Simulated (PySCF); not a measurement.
NICS in one family of compounds.

NICS = −σ at a ghost point: NICS(0) at the centroid of the ring atoms, NICS(1) 1 Å to either side along the normal of their mean plane, zz for the tensor component along that normal. Level: GIAO PBE0/pcSseg-1 (PySCF, non-relativistic, gas phase) on the GFN2-xTB geometries, one conformer each. Atom numbers follow the mapped SMILES.

**Question.** Order these rings by mean NICS(1)zz, lowest (most negative) first (ppm).
A. ring C5–C6–C7–P8–C9–P11 in `[F:1][C:2]([F:3])([F:4])[c:5]1[cH:6][cH:7][p:8][c:9]([Cl:10])[p:11]1`
B. ring C2–C3–C4–P5–C6–P8 in `[Cl:1][c:2]1[cH:3][cH:4][p:5][c:6]([Cl:7])[p:8]1`
C. ring C4–C5–C6–P7–C8–P10 in `[CH3:1][N:2]([CH3:3])[c:4]1[cH:5][cH:6][p:7][c:8]([Cl:9])[p:10]1`

**Answer.** A (-23.1), B (-21.9), C (-20.4).

```csv
SMILES,ring,NICS(0),NICS(1),NICS(1)zz,HOMA,rms pucker (Å),ring atoms with four or more neighbours
FC(F)(F)c1ccpc(Cl)p1,6-membered ring with 2 P; formal bonds all aromatic,-7.2,-9.9,-23.1,0.84,0.00,0
Clc1ccpc(Cl)p1,6-membered ring with 2 P; formal bonds all aromatic,-7.2,-9.5,-21.9,0.85,0.00,0
CN(C)c1ccpc(Cl)p1,6-membered ring with 2 P; formal bonds all aromatic,-7.1,-9.0,-20.4,0.77,0.00,0
```

NICS(0) ties some rings at the printed digit and otherwise keeps the order. The isotropic NICS(1) gives the same order. HOMA uses Krygowski's 1993 parameters. NICS(1) and NICS(1)zz are means over the two faces.

Cost: 3 timed runs behind this (PBE0/pcSseg-1 NMR shielding; inputs of 10 to 18 atoms) took 20 s to 2.2 min of wall time each, on one thread of Arm Neoverse V1 or Arm Neoverse V2 (where recorded). Some machines were shared with other jobs, which can slow a run.
